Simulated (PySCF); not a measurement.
# Solvent effects on NMR parameters

Structure with atom numbers: `[CH3:1][CH2:2][O:3][C:4](=[O:5])[c:6]1[cH:7][cH:8][cH:9][cH:10][cH:11]1`. Each H is labelled by its parent atom.

GIAO PBE0/pcSseg-1 in PySCF on one PBE0-D3(BJ)/def2-SVP conformer, non-relativistic, equivalent nuclei averaged. Solvents enter as an IEF-PCM continuum (chloroform with ε = 4.7, methanol with ε = 32.6, acetonitrile with ε = 35.7) around the gas-phase geometry. Shifts are referred to TMS computed in the same medium.

Gas phase, δ in ppm: C4 169.4, C9 138.7, C7/C11 136.4, C6 134.3, C8/C10 133.3, C2 61.1, C1 15.8, H(C7)/H(C11) 8.38, H(C9) 7.62, H(C8)/H(C10) 7.55, H(C2) 4.36, H(C1) 1.36. Dipole moment 1.87 D.

Question: How does each δ change in the continuum?

Answer: 
| atoms | environment | Δδ, chloroform | Δδ, methanol | Δδ, acetonitrile |
| --- | --- | --- | --- | --- |
| C4 | ester carbonyl carbon | +2.1 | +2.9 | +2.9 |
| C9 | aromatic CH | +2.2 | +3.2 | +3.2 |
| C7/C11 | aromatic CH | +0.6 | +0.8 | +0.8 |
| C6 | substituted aromatic carbon | +0.1 | +0.2 | +0.2 |
| C8/C10 | aromatic CH | +1.6 | +2.3 | +2.3 |
| C2 | sp3 CH2 bonded to O | +1.1 | +1.5 | +1.6 |
| C1 | methyl carbon | +0.4 | +0.6 | +0.6 |
| H(C7)/H(C11) | hydrogen on an aromatic CH | +0.04 | +0.06 | +0.06 |
| H(C9) | hydrogen on an aromatic CH | +0.24 | +0.34 | +0.35 |
| H(C8)/H(C10) | hydrogen on an aromatic CH | +0.21 | +0.29 | +0.30 |
| H(C2) | hydrogen on an sp3 CH2 bonded to O | +0.09 | +0.12 | +0.12 |
| H(C1) | hydrogen on a methyl carbon | +0.01 | +0.02 | +0.02 |

Changes are relative to the gas phase. The dipole moment becomes 2.35 D in chloroform, 2.57 D in methanol, 2.58 D in acetonitrile.

Question: Which of the listed nuclei move most (in ppm), and what does the model miss? (N and O are left out, as their reference compounds move with the solvent too.)

Answer: C9 (aromatic CH, +3.2 ppm) in acetonitrile. A continuum only polarises the solute; specific hydrogen bonds, the anisotropy of aromatic solvents and changes of geometry or conformer are outside it.

Run times: 4 timed runs behind this (PBE0/pcSseg-1 NMR shielding; inputs of 21 atoms) needed 26 s to 2.7 min of wall time each, on 1 to 2 threads of Intel Xeon 6975P-C (where recorded). Some hosts were shared, so the times are rough.
